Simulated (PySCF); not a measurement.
Highest occupied level (eV) of eight silicon and germanium compounds: PBE beside B3LYP, computed with PySCF for isolated molecules in the bases named; differences from unrounded values. The eight are the first of their class met in an unordered collection, after screening for sound electronic states; none was chosen by its value. Each molecule has one DFT geometry for both levels.

```tsv
molecule	basis	B3LYP	PBE	difference
CH3Cl2NSi2, SMILES N1[SiH2][Si](Cl)(Cl)C=1	def2-TZVP	-7.12	-6.06	1.05
C4H10OSi, SMILES C/C=C/OC[SiH3]	def2-TZVP	-6.03	-5.07	0.96
C2H14Si4, SMILES [SiH3]C[SiH2][SiH2]C[SiH3]	def2-TZVP	-7.52	(withheld)	(withheld)
Si(Cl)2(F)(GeH3) (Cl₂FGeH₃Si), SMILES F[Si](Cl)(Cl)[GeH3]	def2-TZVP	-8.53	-7.54	1.00
Si(H)(Me)(SH)2 (CH6S2Si), SMILES C[SiH](S)S	def2-TZVP	-7.10	-6.12	0.98
C3H13NSi2, SMILES C[SiH2]N[C@H](C)[SiH3]	def2-TZVP	-6.51	(withheld)	(withheld)
Ge(H)2(Cl)(Et) (C2H7ClGe), SMILES [CH2](C)[GeH2][Cl]	def2-TZVP	-8.04	(withheld)	(withheld)
C₃H₁₁ClSi₂, SMILES C([Si@H](Cl)[SiH2]C)C	def2-TZVP	-7.45	-6.48	0.97
```

Task: Fill in the missing entries. (An estimate is asked for; the answer gives what the named calculation found.)

Result: 
- C3H13NSi2, SMILES C[SiH2]N[C@H](C)[SiH3], PBE: -5.39
- C3H13NSi2, SMILES C[SiH2]N[C@H](C)[SiH3], difference: 1.12
- Ge(H)2(Cl)(Et) (C2H7ClGe), SMILES [CH2](C)[GeH2][Cl], PBE: -6.98
- Ge(H)2(Cl)(Et) (C2H7ClGe), SMILES [CH2](C)[GeH2][Cl], difference: 1.06
- C2H14Si4, SMILES [SiH3]C[SiH2][SiH2]C[SiH3], PBE: -6.61
- C2H14Si4, SMILES [SiH3]C[SiH2][SiH2]C[SiH3], difference: 0.91

PBE lies below B3LYP in 0 and above it in 8 of the eight; the mean signed difference is 1.01 and the largest 1.12 eV.
